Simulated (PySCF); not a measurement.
Isomers of C8H15P, mass 142.091 u with the commonest isotopes. Method: PBE0/pcSseg-1 in PySCF (dipole) on a GFN2-xTB geometry, gas phase. One conformer each, none proved a minimum here; rigid rotors.

Question: Order these by rotational constant A, largest first.
A. `[CH2:1]=[CH:2][CH2:3][P:4]([CH2:5][CH3:6])[C:7](=[CH2:8])[CH3:9]` with C1–C2–C3–P4 113°, C2–C3–P4–C5 -78°, C3–P4–C5–C6 -174°, C3–P4–C7–C8 -151°
B. `[CH3:1][C:2]#[C:3][P:4]([CH3:5])[CH2:6][CH:7]([CH3:8])[CH3:9]` with C3–P4–C6–C7 78°, P4–C6–C7–C8 -170°
C. `[CH3:1][CH:2]=[P@:3]1([CH3:4])[CH2:5][CH:6]=[C:7]([CH3:8])[CH2:9]1` with C2–P3–C5–C6 -148°, P3–C5–C6–C7 21°, C6–C7–C9–P3 -21°, C2–P3–C9–C7 169°
D. `[CH2:1]=[CH:2][CH2:3][P:4]([CH:5]=[CH2:6])[CH2:7][CH2:8][CH3:9]` with C1–C2–C3–P4 -108°, C2–C3–P4–C5 -51°, C3–P4–C5–C6 -78°, C3–P4–C7–C8 180°, P4–C7–C8–C9 178°
E. `[CH2:1]=[P@:2]12[CH2:3][CH2:4][CH2:5][C@H:6]1[CH2:7][CH2:8][CH2:9]2` with C1–P2–C3–C4 -155°, P2–C3–C4–C5 36°, C3–C4–C5–C6 -49°, C4–C5–C6–C7 -77°

Answer: C (2231 MHz), A (1856 MHz), E (1711 MHz), B (1556 MHz), D (1459 MHz).

Question: Order these by radius of gyration √(Σ m r²/M), largest first.
A. `[CH3:1][CH:2]=[P@:3]1([CH3:4])[CH2:5][CH:6]=[C:7]([CH3:8])[CH2:9]1` with C2–P3–C5–C6 -148°, P3–C5–C6–C7 21°, C6–C7–C9–P3 -21°, C2–P3–C9–C7 169°
B. `[CH2:1]=[CH:2][CH2:3][P:4]([CH:5]=[CH2:6])[CH2:7][CH2:8][CH3:9]` with C1–C2–C3–P4 -108°, C2–C3–P4–C5 -51°, C3–P4–C5–C6 -78°, C3–P4–C7–C8 180°, P4–C7–C8–C9 178°
C. `[CH3:1][C:2]#[C:3][P:4]([CH3:5])[CH2:6][CH:7]([CH3:8])[CH3:9]` with C3–P4–C6–C7 78°, P4–C6–C7–C8 -170°
D. `[CH2:1]=[CH:2][CH2:3][P:4]([CH2:5][CH3:6])[C:7](=[CH2:8])[CH3:9]` with C1–C2–C3–P4 113°, C2–C3–P4–C5 -78°, C3–P4–C5–C6 -174°, C3–P4–C7–C8 -151°
E. `[CH2:1]=[P@:2]12[CH2:3][CH2:4][CH2:5][C@H:6]1[CH2:7][CH2:8][CH2:9]2` with C1–P2–C3–C4 -155°, P2–C3–C4–C5 36°, C3–C4–C5–C6 -49°, C4–C5–C6–C7 -77°
F. `CC(C)(C)P1C=CCC1`

Answer: C (2.492 Å), B (2.375 Å), D (2.301 Å), A (2.191 Å), F (2.038 Å), E (1.947 Å).

Question: Order these by rotational constant B, largest first.
A. `[CH2:1]=[CH:2][CH2:3][P:4]([CH:5]=[CH2:6])[CH2:7][CH2:8][CH3:9]` with C1–C2–C3–P4 -108°, C2–C3–P4–C5 -51°, C3–P4–C5–C6 -78°, C3–P4–C7–C8 180°, P4–C7–C8–C9 178°
B. `CC(C)(C)P1C=CCC1`
C. `[CH2:1]=[CH:2][CH2:3][P:4]([CH2:5][CH3:6])[C:7](=[CH2:8])[CH3:9]` with C1–C2–C3–P4 113°, C2–C3–P4–C5 -78°, C3–P4–C5–C6 -174°, C3–P4–C7–C8 -151°
D. `[CH3:1][C:2]#[C:3][P:4]([CH3:5])[CH2:6][CH:7]([CH3:8])[CH3:9]` with C3–P4–C6–C7 78°, P4–C6–C7–C8 -170°
E. `[CH2:1]=[P@:2]12[CH2:3][CH2:4][CH2:5][C@H:6]1[CH2:7][CH2:8][CH2:9]2` with C1–P2–C3–C4 -155°, P2–C3–C4–C5 36°, C3–C4–C5–C6 -49°, C4–C5–C6–C7 -77°

Answer: E (1615 MHz), B (1087 MHz), A (956.4 MHz), C (914.6 MHz), D (805.1 MHz).

```
               SMILES  point group  Ia (u·Å²)  Ib (u·Å²)  Ic (u·Å²)      κ  μa (D)  μb (D)  μc (D)
      C=CCP(CC)C(=C)C           C1     272.35     552.56     680.04  -0.69    0.29    0.30    1.32
 CC=[P@]1(C)CC=C(C)C1           C1     226.52     545.10     592.07  -0.89    2.48    0.89    0.48
        C=CCP(C=C)CCC           C1     346.32     528.44     728.35  -0.31    0.04    0.44    0.84
C=[P@]12CCC[C@H]1CCC2           C1     295.43     312.99     468.94   0.70    1.16    3.08    0.47
     CC(C)(C)P1C=CCC1           C1     222.86     464.76     493.16  -0.90    0.42    0.24    1.49
       CC#CP(C)CC(C)C           C1     324.80     627.68     812.37  -0.61    0.63    0.80    1.26
```

Run times: 6 timed runs behind this (PBE0/pcSseg-1 NMR shielding; inputs of 24 atoms) took 60 s to 2.7 min of wall time each (median 79 s), on one thread of Arm Neoverse N1 or Arm Neoverse V1 (where recorded). Some hosts were shared, so the times are rough.
